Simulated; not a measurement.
## Cost against result

Saddle point of CH$_{7}$GaO$_{2}$, closed shell (CH₅GaO₂ ([CH3][Ga]([OH])[OH]) + H₂ → GaH₃O₂ ([OH][GaH][OH]) + CH₄; bonds formed: Ga1–H6, C2–H5; bonds broken: Ga1–C2, H5–H6), PBE0-D4/def2-TZVP structure:

```xyz
11
angstrom
Ga -0.4235 -0.5482 0.1028
C 0.6843 1.2637 -0.1731
O -2.1193 -0.1874 -0.3138
O -0.0101 -1.5139 1.5503
H 0.7514 -0.0160 -0.9527
H 0.5559 -1.0392 -1.2997
H 1.4669 1.5052 -0.9024
H -0.1338 1.9676 -0.3370
H 1.1268 1.3913 0.8172
H -2.7268 -0.8487 0.0239
H 0.8284 -1.9742 1.4844
```

Barriers are electronic and count from the start structure reached by relaxing down the imaginary mode.

Program: an electronic-structure code. Basis: as named in each row. Cores are frozen in the correlated methods. Filled d shells of the heavier atoms are correlated. The def2 sets are not built for correlating such inner shells, so the correlated values are less sure here. B3LYP uses VWN-RPA correlation. Extrapolation: Hartree–Fock as exp(−7.88 √X), correlation as X^−2.97.

Times are rough, for one single point on 8 threads of a shared host (Arm Neoverse N1).

The estimate by CCSD(T) at an estimated basis limit (MP2 extrapolated from triple and quadruple zeta, plus CCSD(T) − MP2 in triple zeta) is 49.18 kcal/mol.

```tsv
method	basis	time (s)	barrier (kcal/mol)	method less estimate
HF	STO-3G	under 1	90.11	40.93
PBE-D4	STO-3G	under 1	75.05	25.87
SPW92	def2-SVP	under 1	32.32	-16.86
PBE-D4	def2-SVP	under 1	40.09	-9.09
B3LYP-D4	6-31G	under 1	55.51	6.33
PBE0-D4	def2-SVP	1	42.25	-6.93
SPW92	def2-TZVPP	1	34.52	-14.66
PBE-D4	def2-TZVPP	2	42.55	-6.63
BLYP-D4	def2-TZVPP	2	47.61	-1.57
B3LYP-D4	def2-TZVPP	2	48.35	-0.83
BHLYP-D4	def2-TZVPP	2	50.63	1.44
PBE0-D4	def2-TZVPP	3	44.20	-4.98
CAM-B3LYP-D4	def2-TZVPP	3	48.55	-0.64
r2SCAN-D4	def2-TZVPP	4	43.39	-5.79
r2SCAN0-D4	def2-TZVPP	4	44.97	-4.21
wB97M-V	def2-SVP	4	45.26	-3.92
B2PLYP	def2-TZVPP	5	49.41	0.22
PBE-QIDH	def2-TZVPP	5	46.66	-2.52
RPA on PBE	def2-TZVPP	6	48.65	-0.53
CCSD(T)	def2-SVP	6	49.19	0.01
wB97X-V	def2-TZVPP	6	48.60	-0.58
B97M-V	def2-TZVPP	8	43.66	-5.52
wB97M-V	def2-TZVPP	8	48.53	-0.65
MP2	def2-QZVPP	19	49.54	0.36
CCSD(T)	def2-TZVPP	140	48.66	-0.52
```

All methods are single points on the PBE0-D4 structures.

T1 diagnostic: at most 0.014.

Labels in which every atom is bracketed show which atoms are joined, not bond orders.
